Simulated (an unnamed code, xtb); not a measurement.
One start relaxed at several levels (xtb for GFN2-xTB, else the unnamed code in def2-TZVP with def2 ECPs; the unnamed code runs restricted): Sb2Br2, start arrangement: both ligands on one centre, atom Sb1.

```xyz
4

Sb    -0.0147    -0.0311    -0.0328
Sb     0.8444     1.7899     1.8841
Br    -0.5332     0.7707    -2.4403
Br    -0.2965    -2.5295     0.5890
```
Charge 0, spin multiplicity 1.

The start has about C2v symmetry, which a relaxation tends to keep; saddle points are then followed down their imaginary modes, and whether a run stops on one can hang on numerical noise. Bonds are judged by distance (1.2 times the sum of covalent radii, 1.32 for bridging hydrogen, 1.5 where pieces are held stiffly; atoms across a flat four-ring of two O, N, S or halogen bridges, and doubly bridged s-block atoms, are not joined).

```json
[
 {"level": "GFN2-xTB", "first stationary point": "first-order saddle, 63i cm⁻¹", "lowering from it (kcal/mol)": "21.3", "final structure": "network as at the start; three-dimensional, 3 bonds (2 Br with 1 neighbour, 1 Sb with 1 neighbour, 1 Sb with 3 neighbours) [Br][Sb]([Br])[Sb]", "point group": "C1", "Br–Sb bonds (Å)": "2.576 to 2.590", "Sb–Sb bonds (Å)": "2.869", "lowest mode (cm⁻¹)": "32", "rough cost (core-s, shared machine)": "-"},
 {"level": "PBE0-D3(BJ)", "first stationary point": "very flat minimum (lowest mode 19 cm⁻¹; its symmetry is not resolved)", "lowering from it (kcal/mol)": "0.0", "final structure": "___", "point group": "___", "Br–Sb bonds (Å)": "___", "Sb–Sb bonds (Å)": "___", "lowest mode (cm⁻¹)": "19", "rough cost (core-s, shared machine)": "200"}
]
```

Problem. Estimate the withheld PBE0-D3(BJ) entries.

Solution. 
- PBE0-D3(BJ), final structure: network as at the start; planar, 3 bonds (2 Br with 1 neighbour, 1 Sb with 1 neighbour, 1 Sb with 3 neighbours) [Br][Sb]([Br])[Sb]
- PBE0-D3(BJ), point group: C2v
- PBE0-D3(BJ), Br–Sb bonds (Å): 2.492
- PBE0-D3(BJ), Sb–Sb bonds (Å): 2.497

Spin–orbit coupling is left out, which matters for heavy atoms.
GFN2-xTB: Another start of this set ends 14.7 kcal/mol lower at this level (a trans-bent chain Br–Sb–Sb–Br; C2h).
PBE0-D3(BJ): Another start of this set ends 37.7 kcal/mol lower at this level (a trans-bent chain Br–Sb–Sb–Br; C2h).
